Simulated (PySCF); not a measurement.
**Working out the ionisation energy of At**

At [Xe] 4f14 5d10 6s2 6p5 (2P) → At⁺ [Xe] 4f14 5d10 6s2 6p4 (3P). Computed with PySCF 2.14 in x2c-TZVPPall (11s7p6d3f, 83 functions), with scalar relativity by spin-free X2C-1e. Frozen: [Kr] 4d10 4f14. Energies in hartree (1 hartree = 27.21139 eV):

```
            part     At (lower)    At⁺ (upper)
             UHF  -22867.151961  -22866.821621
CCSD correlation      -0.567855      -0.539950
             (T)      -0.011001      -0.009299
```

Q: What does Hartree-Fock give?

A: (-22866.821621) − (-22867.151961) = 0.330340 hartree = 8.989 eV.

Q: What do CCSD and CCSD(T) give?

A: The CCSD correlation energies differ by 0.027905 hartree = 0.759 eV and the triples by 0.001702 hartree = 0.046 eV, so CCSD gives 9.748 eV and CCSD(T) 9.794 eV.

Reference: 9.318 eV (measured; NIST Atomic Spectra Database, ionization energies), between the lowest levels; spin-orbit coupling is absent from the calculation.

What remains against the reference includes basis incompleteness, the frozen core and higher excitations.
